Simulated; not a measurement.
Ideal-gas functions of `F[C]1(F)[GaH][SbH]1` at 298.15 K and 1 bar, from a frequency run at PBE0-D4/def2-TZVP.

Molar mass 243.51 g/mol, point group C1 (symmetry number 1), electronic degeneracy 1, moments of inertia 244.579, 379.131, 529.601 u Å². Harmonic wavenumbers (cm⁻¹, unscaled): 170, 195, 203, 217, 226, 321, 387, 440, 580, 618, 682, 1089, 1158, 1738, 1999.

Use S(trans) = R[1.5 ln M + 2.5 ln T − 1.1517]; rotational temperatures θ = 24.2544 K / I; S(rot) = R[ln(√π/σ · √(T³/θAθBθC)) + 1.5]; for each mode x = 1.438777 ν̃/T, S = R[x/(eˣ − 1) − ln(1 − e⁻ˣ)] and H = RT x/(eˣ − 1); 1 cm⁻¹ = 0.0119627 kJ/mol; R = 8.31446 J/(mol·K).

**Question.** By hand: the entropy, in J/(mol·K).

**Answer.** Translation 177.4. Rotation: θ = 0.0992, 0.064, 0.0458 K, giving 122.1. Vibration, mode by mode: 10.19, 9.12, 8.81, 8.30, 7.99, 5.46, 4.23, 3.46, 2.03, 1.76, 1.37, 0.27, 0.21, 0.02, 0.01, in all 63.2. Electronic 0.0. Sum 362.7 J/(mol·K).

**Question.** By hand: H − E and G − E in kJ/mol, counted from the electronic energy.

**Answer.** Zero-point energy ½ × 10023 × 0.0119627 = 60.0; thermal vibration 11.2; translation, rotation and pV give 4 RT = 9.9. H − E = 81.1 kJ/mol, and G − E = 81.1 − 298.15 × 362.7/1000 = -27.0 kJ/mol.

Vibration gives 17 % of the entropy. The sum counts one conformer and one mirror image; others add a mixing term.

Wall-clock times of runs on this molecule (7 atoms): PBE0-D4/def2-TZVP relaxation, 92 s; PBE0-D4/def2-TZVP vibrational analysis, 2.5 min. They ran on 4 threads (processor not recorded). The program was a development build.
